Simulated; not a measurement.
One change: `N[Si]1(F)CN1` becomes `F[SiH]1CN1`.

PBE0-D4/def2-TZVP geometries, multiplicity 1. Each molecule was computed in one conformer, which needn't be the lowest.

| property | `N[Si]1(F)CN1` |
| --- | --- |
| ideal-gas entropy at 298 K and 1 bar (rigid rotor, harmonic PBE0-D4/def2-TZVP) / J/(mol·K) | 327 |
| LUMO energy (PBE/def2-TZVPP) / eV | -0.24 |
| size of the dipole moment (B3LYP/def2-TZVPP) / D | 1.35 |
| HOMO energy (B3LYP/def2-TZVPP) / eV | -6.62 |
| size of the dipole moment (ωB97M-V/def2-TZVPP) / D | 1.34 |
| LUMO energy (B3LYP/def2-TZVPP) / eV | 0.29 |

Q: Give the same properties after the change, and the shifts. (Estimate.)

A: Computed: 
```
                                                                                  property  `F[SiH]1CN1`  shift
ideal-gas entropy at 298 K and 1 bar (rigid rotor, harmonic PBE0-D4/def2-TZVP) / J/(mol·K)           291    -36
                                                         LUMO energy (PBE/def2-TZVPP) / eV         -0.40  -0.16
                                          size of the dipole moment (B3LYP/def2-TZVPP) / D          0.58  -0.77
                                                       HOMO energy (B3LYP/def2-TZVPP) / eV         -6.89  -0.27
                                        size of the dipole moment (ωB97M-V/def2-TZVPP) / D          0.53  -0.81
                                                       LUMO energy (B3LYP/def2-TZVPP) / eV          0.18  -0.11
```

With PBE0 the HOMO falls by 0.27 eV and the LUMO falls by 0.19 eV, so the gap widens by about 0.08 eV. PBE moves the HOMO by -0.28 eV and ωB97M-V by -0.27 eV. The zero-point energy changes by -47.5 kJ/mol with -6 modes. Dipoles are sizes alone; their direction can turn.

Positive LUMOs are unbound, so they and the gaps depend on the basis.

B3LYP here is the variant with VWN-RPA as its local correlation; programs differ in this.

Wall times of runs on species here (8 to 10 atoms): PBE0-D4/def2-TZVPP single point (2 runs), 1.2 to 2.2 s each; B97M-V/def2-TZVPP single point (2 runs), 2.9 to 7.5 s each; wB97M-V/def2-TZVPP single point (2 runs), 4.3 to 8.5 s each; PBE0-D4/def2-TZVP relaxation (2 runs), 18 to 24 s each; PBE0-D4/def2-TZVP vibrational analysis (2 runs), 68 to 79 s each. They ran on 2 to 4 threads of Arm Neoverse V2 or Intel Xeon 6975P-C. The hosts were shared, so the times are rough. The program was a development build.
